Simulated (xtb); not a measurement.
C$_{5}$H$_{16}$N$_{3}$Si (SMILES C[N][SiH](N(C)C)N(C)C), doublet, geometry from GFN2-xTB. Base run: GFN2-xTB (xtb).

Here is a job for xtb.
```
$ xtb mol.xyz --gfn 2 --uhf 1 --json

# file mol.xyz
25

C     -0.58603532     2.84199175    -0.30860513
N     -0.77325389     1.45884864    -0.49758314
Si    -0.31609404     0.18977654     0.48854006
N     -0.99614097    -1.21302385    -0.25631308
C     -2.27601054    -1.13612976    -0.89264503
C     -0.69106025    -2.51509937     0.25636449
N      1.42787167    -0.04160229     0.38868197
C      2.03486924    -0.60846799    -0.77782973
C      2.26430076     0.89217977     1.06958990
H     -1.03280564     3.22133306     0.61865679
H     -1.00804880     3.37977101    -1.16277992
H      0.48553630     3.08491704    -0.26505166
H     -0.50377803     0.17048094     1.95346205
H     -3.09516787    -1.31053872    -0.18244848
H     -2.34861457    -1.88699442    -1.68515268
H     -2.38761198    -0.14248525    -1.31535587
H     -1.43316647    -2.84431024     0.99642341
H      0.28743743    -2.50214945     0.72777611
H     -0.68498878    -3.24950187    -0.55665588
H      2.86037887    -1.26862737    -0.48826881
H      1.29058861    -1.18251521    -1.32089627
H      2.44030214     0.16610693    -1.43958838
H      1.77538119     1.22025957     1.98306097
H      2.46947953     1.77831940     0.45142311
H      3.22467401     0.43265941     1.32108733
```

Each row names what was changed in the base input (with any setting that the change needs).

```csv
change,ΔE vs base (kcal/mol),dipole (D),G_solv (kcal/mol),SCF cycles
base,0.000,1.91,-,18
alpb = dmf,-8.25,2.20,-8.42,18
file = coord,0.000,1.91,-,18
etemp = 5000,-14.80,1.66,-,14
acc = 1000,0.109,1.88,-,10
gbsa = toluene,-6.95,2.13,-6.99,17
etemp = 10000,-41.68,1.84,-,14
```

ALPB and GBSA are two models with their own fitted parameters for each solvent, which aren't always the measured dielectric constant.
